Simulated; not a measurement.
Consider the ligand exchange at a Ta–C bond: `[CH3][Ta](=[NH])([OH])[Cl]` + NH₃ → `[NH]=[Ta]([NH2])([OH])[Cl]` + CH₄.

Gas-phase electronic energies from the program, PBE0-D4/def2-TZVP geometries. CCSD(T)/CBS adds triple-zeta CCSD(T) − MP2 to the extrapolated MP2 energy (def2 sets, frozen cores). This one scheme is used for every species. DFT in def2-TZVPP. Elements past krypton have def2 core potentials. For Ta outer-core shells are correlated without core-valence functions, which leaves a few kJ/mol of doubt a bond. One conformer a species, not always the lowest.

`[CH3][Ta](=[NH])([OH])[Cl]`:

Cartesian coordinates in Å:
```
C -0.099 0.591 -1.358
Ta -0.196 -0.130 0.666
N -0.324 -1.873 0.466
O 1.488 0.262 1.465
Cl -2.071 0.795 1.669
H 0.723 0.138 -1.918
H -1.030 0.338 -1.877
H 0.021 1.681 -1.376
H -0.344 -2.878 0.429
H 1.831 1.078 1.833
```

NH₃:

Z-matrix (Å, degrees):
```
N
H 1 1.013
H 1 1.013 2 107.1
H 1 1.013 2 107.1 3 -114.5
```

`[NH]=[Ta]([NH2])([OH])[Cl]`:

Cartesian coordinates in Å:
```
N 0.442 1.049 1.282
Ta 0.280 0.258 -0.283
N -0.088 -1.624 0.170
O -1.178 0.975 -1.276
Cl 2.242 0.448 -1.528
H 0.577 1.573 2.130
H -0.107 -2.017 1.097
H -0.349 -2.319 -0.516
H -1.819 1.657 -1.077
```

CH₄:

```xyz
5

C     0.000    0.000    0.000
H     0.104   -0.561   -0.928
H     0.770   -0.316    0.704
H    -0.984   -0.188    0.430
H     0.109    1.065   -0.205
```

| species | r2SCANh-D4 energy (Eh) |
| --- | --- |
| `[CH3][Ta](=[NH])([OH])[Cl]` | -688.44977 |
| NH₃ | -56.54572 |
| `[NH]=[Ta]([NH2])([OH])[Cl]` | -704.54433 |
| CH₄ | -40.50000 |

Problem. Work out ΔE.

Solution. ΔE = (-704.54433) + (-40.50000) − (-688.44977) − (-56.54572) = -0.04884 Eh = -128.2 kJ/mol. CCSD(T)/CBS gives -124.9 kJ/mol.

Problem. What do rigid-rotor, harmonic-oscillator terms from PBE0-D4/def2-TZVP frequencies (298.15 K, 1 bar) make of the CCSD(T)/CBS value? (An estimate is asked.)

Solution. Computed: ΔZPE = +4.5 kJ/mol, ΔH = -122.6 kJ/mol, ΔS = -25 J/(mol·K), ΔG = -115.3 kJ/mol.

Largest T1 diagnostic among the species: 0.018.

Leaving LDA and LC-ωPBE aside and taking each functional with its dispersion term where it has one, the values, not all of them listed here, spread over 7.5 kJ/mol, from CAM-B3LYP-D4 to HSE06-D4. LDA lies −3.0 kJ/mol from PBE without D4. At CCSD(T), def2-SVP lies −16.7 kJ/mol from the extrapolated value and def2-TZVPP −0.9 kJ/mol.

Wall times of runs on species here (4 to 10 atoms): PBE0-D4/def2-TZVPP single point (4 runs), 0.25 to 4 s each; LC-wPBE/def2-TZVPP single point (3 runs), 0.75 to 3.5 s each; B3LYP-D4/def2-TZVPP single point (4 runs), 0.4 to 6.5 s each; CCSD(T)/def2-SVP single point (4 runs), 0.2 to 16 s each; PBE0-D4/def2-TZVP relaxation (4 runs), 0.85 to 44 s each; CCSD(T)/def2-TZVPP single point (4 runs), 0.55 s to 6.6 min each. They ran on 2 to 4 threads of various AMD EPYC, Arm Neoverse and Intel Xeon processors (where recorded). Some hosts were shared with other jobs. The program was a development build.
